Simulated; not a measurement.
Consider the formal exchange of groups at a B–Ga bond: `[GaH2][B]1B[SiH2]1` + CH₄ → `CB1B[SiH2]1` + `[GaH3]`.

Isolated molecules relaxed with PBE0-D4/def2-TZVP; ΔE leaves out vibrations. CCSD(T)/CBS adds triple-zeta CCSD(T) − MP2 to the extrapolated MP2 energy (def2 sets, frozen cores). This one scheme is used for every species. Functionals use def2-TZVPP. For Ga outer-core shells are correlated without core-valence functions, which leaves a few kJ/mol of doubt a bond. Scalar relativity is left out up to krypton.

`[GaH2][B]1B[SiH2]1`:

Cartesian coordinates in Å:
```
Ga -1.731 -0.604 0.878
B -0.075 0.545 0.557
B 1.279 1.177 0.661
Si 0.813 -0.044 -1.035
H -3.011 0.035 1.527
H -1.765 -2.114 0.444
H 2.332 1.708 0.602
H 1.923 0.499 -1.865
H 0.235 -1.202 -1.768
```

CH₄:

```xyz
5

C     0.000    0.000    0.000
H    -0.081   -1.078   -0.137
H     0.796    0.389   -0.635
H     0.229    0.217    1.043
H    -0.944    0.472   -0.271
```

`CB1B[SiH2]1`:

Cartesian coordinates in Å:
```
C 1.540 -0.456 -0.640
B 0.276 0.401 -0.595
B -1.033 1.154 -0.419
Si -1.414 -0.007 1.011
H 1.516 -1.240 0.123
H 1.645 -0.943 -1.614
H 2.431 0.154 -0.464
H -1.774 2.019 -0.747
H -0.547 -1.115 1.491
H -2.641 0.034 1.854
```

`[GaH3]`:

```xyz
4

Ga   -0.001    0.000    0.000
H    -0.527    1.455   -0.253
H    -0.300   -0.717    1.362
H     0.827   -0.738   -1.109
```

```
             level  ΔE (kJ/mol)
        r2SCANh-D4         37.0
SCS-MP2/def2-TZVPP         46.4
```

(1) What does CCSD(T)/CBS give? (Estimate.)

Largest T1 diagnostic among the species: 0.015.

Answers

(1) The program gave: +47.4 kJ/mol. The listed levels differ from it by -10.4, -1.0 kJ/mol.

Leaving LDA and LC-ωPBE aside and taking each functional with its dispersion term where it has one, the values, not all of them listed here, spread over 17.2 kJ/mol, from B97M-V to PBE-QIDH. LDA lies −4.7 kJ/mol from PBE without D4. In def2-TZVPP, CCSD(T) changes the Hartree–Fock value by +22.5 kJ/mol (the triples alone add +3.4 kJ/mol) and MP2 changes it by +29.5 kJ/mol. At CCSD(T), def2-SVP lies −10.3 kJ/mol from the extrapolated value and def2-TZVPP −2.8 kJ/mol.

CCSD(T)/CBS has its own doubt, a few kJ/mol and more with outer-core shells, so smaller differences from it don't rank the levels.

Wall-clock times of runs on species here (4 to 10 atoms): CCSD(T)/def2-SVP single point (4 runs), 0.2 to 8.5 s each; PBE0-D4/def2-TZVPP single point (4 runs), 0.25 to 7 s each; LC-wPBE/def2-TZVPP single point (2 runs), 2.9 to 5.5 s each; B97M-V/def2-TZVPP single point (4 runs), 1 to 19 s each; CCSD(T)/def2-TZVPP single point (4 runs), 0.55 s to 2.6 min each; PBE0-D4/def2-TZVP vibrational analysis (4 runs), 1.7 s to 3.6 min each. They ran on 2 threads of Arm Neoverse V1 or Arm Neoverse V2 (where recorded). Some hosts were shared, so the times are rough. The program was a development build.
